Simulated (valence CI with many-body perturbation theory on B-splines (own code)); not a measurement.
# Hs XXXVI: what the settings do

Calculated by valence CI with perturbative core correlation (CI+MBPT): five valence electrons over a frozen Dirac-Fock core [Xe] 4f14, radial functions for each j: 6 s, 6 p, 5 d, 5 f, 1 g, with the one-electron correlation potential Σ1 (screened to all orders), the two-electron term Σ2, the three-electron term Σ3, Breit, model QED; selected single and double excitations, second order for the rest, scaled by the run's own slope (own B-spline code, finite nucleus).

No measured spectrum was set against this ion. As an estimate, large intervals hold to a few tenths of a per cent, small ones and those within an open d or f shell to about a per cent. Only levels of the ground parity were solved; by the run's estimate the other parity begins above the list, which can be wrong where configurations are misplaced.

The reference run has the lowest level (5d3/2^4 5d5/2) J=5/2 and an ionisation energy of 1180.93 eV. Its largest variational space holds 9998 state functions.

Levels are named by their leading jj configuration (3d3/2^4 stands for four electrons in 3d with j = 3/2), which in mixed levels can hold well under half, so a name can repeat and another be missing. Letters in brackets count levels of one name in rising energy.

Changed runs:
A. size limit of the variational space 10000 → 1500; natural orbitals for correlation on → off; second order for the rest on → off
B. natural orbitals for correlation on → off
C. size limit of the variational space 10000 → 6000
D. start configuration 5d5 → 6d5 (bad on purpose)

Excitation energies of the reference run in cm⁻¹, and shifts in cm⁻¹:

```tsv
Level	Reference	A	B	C
(5d3/2^3 5d5/2^2) J=5/2 [a]	217796	-199	-246	+6.6
(5d3/2^3 5d5/2^2) J=7/2 [a]	246018	+5.8	-114	-26
(5d3/2^3 5d5/2^2) J=3/2 [a]	249823	-83	-41	+0.3
(5d3/2^3 5d5/2^2) J=11/2	253307	-97	-161	+20
(5d3/2^3 5d5/2^2) J=9/2	263912	+87	-69	-23
(5d3/2^3 5d5/2^2) J=5/2 [b]	272186	+260	+54	+11
(5d3/2^3 5d5/2^2) J=1/2	281536	-52	+104	+48
(5d3/2^3 5d5/2^2) J=7/2 [b]	282225	+271	+76	-26
(5d3/2^3 5d5/2^2) J=3/2 [b]	325363	+460	+407	+4.6
(5d3/2^2 5d5/2^3) J=5/2 [a]	461036	-311	-295	+16
(5d3/2^2 5d5/2^3) J=7/2 [a]	483322	-171	-258	-26
(5d3/2^2 5d5/2^3) J=11/2	488102	-168	-276	+39
Ionisation energy (eV)	1180.93	-0.13	-0.06	-0.0037
```

Run D: It gave no result: the start configuration must fill the lowest shells above the core. The program said: "6d is not the lowest shell of its kind above the core".

Run times: 4 of the runs behind this took 36 to 64 s of wall time each, on one thread of Intel Xeon 6975P-C (Granite Rapids). The hosts were shared with other jobs, which can slow a run.
